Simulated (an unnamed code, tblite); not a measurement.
Cost and result up the ladder for Ru(C5H4Me)(CO)2(CN) (C9H7NO2Ru) (20 atoms). Charge 0, multiplicity 1. Geometry: r2SCAN-D4/def2-SVP.

```xyz
20

Ru    0.082    0.866   -0.499
C     0.019   -1.082    0.663
C     0.554   -2.393    0.185
C     0.708   -0.092    1.450
C    -0.189    0.975    1.753
C    -1.461    0.648    1.162
C    -1.330   -0.604    0.504
H     0.112   -2.663   -0.785
H     0.318   -3.193    0.905
H     1.647   -2.357    0.066
H     1.753   -0.151    1.758
H     0.036    1.859    2.348
H    -2.366    1.254    1.208
H    -2.108   -1.106   -0.073
C     1.803    1.026   -1.187
O     2.886    1.100   -1.574
C    -0.363    2.590   -1.069
O    -0.658    3.657   -1.382
C    -0.524    0.103   -2.236
N    -0.919   -0.439   -3.196
```

The unnamed code on 4 threads of Arm Neoverse V2 on a shared host; xTB runs through tblite. Times are rough, summed over both states, and most runs start from the orbitals of an earlier one. r2SCAN0-D4/def2-TZVP serves as the yardstick here, not as an exact answer. The other state is a triplet at its own geometry.

In the def2 sets Ru takes a core potential; there is no spin–orbit coupling. The xTB rows come from tblite.

Run but left out: MP2/def2-SVP (triplet: ⟨S²⟩ 2.22, where a pure state has 2.00).

xTB has no spin-polarisation term.

```csv
level,functions,wall time,triplet − singlet (eV),difference from r2SCAN0-D4/def2-TZVP (eV)
GFN2-xTB,64,–,2.35,-0.09
GFN1-xTB,71,–,2.19,-0.25
BLYP-D4/def2-TZVP,454,39 s,2.25,-0.19
PBE-D4/def2-TZVP (with forces),454,42 s,2.43,-0.01
r2SCAN-D4/def2-TZVP,454,83 s,2.38,-0.06
PBE0-D4/def2-TZVP,454,83 s,2.52,0.08
r2SCAN0-D4/def2-TZVP,454,2 min,2.44,0.00
```
